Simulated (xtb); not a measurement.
C2H6ClFSi2, SMILES F[C@H]1C[SiH2][Si@H]1Cl. All values are semi-empirical tight-binding results from xtb (GFN2-xTB unless named), good for trends rather than for accurate numbers. The structure is a stationary point at GFN2-xTB. The structure was generated by enumeration; whether it is a known compound was not checked.

Optimised geometry:

```xyz
12

F      0.2013    -2.2183     0.1158
C     -0.2003    -1.1969    -0.7324
C     -1.6877    -0.8481    -0.5106
Si    -1.6139     1.0693    -0.3377
Si     0.6571     0.5344    -0.4059
Cl     1.7766     0.5726     1.2704
H     -0.0255    -1.5856    -1.7416
H     -2.0177    -1.3214     0.4144
H     -2.3249    -1.2397    -1.3015
H     -2.2946     1.5670     0.8618
H     -2.1927     1.7606    -1.4952
H      1.5637     0.8671    -1.5089
```
Charge 0, spin multiplicity 1.

```json
{
  "orbital_gap": "3.89 eV",
  "dipole_moment": "3.42 D",
  "zero_point_energy": "45.1 kcal/mol",
  "G − E(el) at 298.15 K (modified RRHO)": "24.0 kcal/mol",
  "static polarisability (D4 model)": "89.7 bohr³",
  "solvation energy, GFN2-xTB/ALPB(water)": "-3.8 kcal/mol",
  "solvation energy, GFN2-xTB/ALPB(toluene)": "-4.4 kcal/mol"
}
```

Question: Give the atomic charges and the Wiberg bond orders between heavy atoms. (An estimate is asked for; the answer gives what the named calculation found.)

Answer: charges (e) F1 -0.28, C2 0.03, C3 -0.18, Si4 0.38, Si5 0.42, Cl6 -0.22, H7 0.01, H8 0.04, H9 0.02, H10 -0.07, H11 -0.09, H12 -0.06. Bond orders F1–C2 0.93, C2–C3 1.02, C3–Si4 0.90, C2–Si5 0.84, Si4–Si5 0.82, Si5–Cl6 1.14.
